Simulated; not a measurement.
No, configuration [Rn] 5f14 7s2.

Method: non-relativistic Kohn-Sham, PBE, spin-polarised, spherical densities, point nucleus; relativity is left out, which matters for an element this heavy; computed with a radial shooting solver on a logarithmic mesh with Libxc functionals.

Energy parts (eV):
| part | energy |
|---|---|
| total | -892386.11 |
| kinetic | 892223.52 |
| electron-nucleus | -2118475.17 |
| Hartree | 347930.16 |
| exchange-correlation | -14064.63 |

Orbitals (lengths in bohr, moments of r in powers of bohr; <r^-3> diverges for s and p1/2; r(max) is where P^2 peaks; r(90%) holds 90 % of the orbital's charge):
orbital,occ.,eigenvalue (eV),r(90%),<r^-3>,<1/r>,r(max)
1s,2,-124458.6,0.0263,-,101.4,0.009840
2s,2,-22032.42,0.0945,-,24.16,0.05309
2p,6,-21391.52,0.0838,38840,24.21,0.04103
3s,2,-5732.037,0.222,-,9.603,0.1426
3p,6,-5411.107,0.214,8992,9.575,0.1333
3d,10,-4811.360,0.191,1656,9.539,0.1034
4s,2,-1514.812,0.453,-,4.441,0.3068
4p,6,-1361.095,0.455,2443,4.372,0.3026
4d,10,-1072.978,0.455,419.2,4.237,0.2887
4f,14,-669.2815,0.443,114.3,4.036,0.2400
5s,2,-326.9068,0.904,-,2.125,0.6140
5p,6,-263.4885,0.942,631.2,2.036,0.6276
5d,10,-150.4297,1.05,92.73,1.838,0.6599
5f,14,-15.7831,1.53,14.68,1.364,0.7562
6s,2,-40.4244,2.13,-,0.8645,1.331
6p,6,-23.5582,2.46,83.90,0.7547,1.463
7s,2,-3.3823,6.71,-,0.2689,3.914

The highest occupied level is 7s at -3.382 eV. Summed over all electrons, <r^2> = 101.1 bohr^2, which gives a Langevin (diamagnetic) susceptibility term of -80.1 x 10^-6 cm^3/mol.

The run behind this took 0.75 s on one thread (processor not recorded).
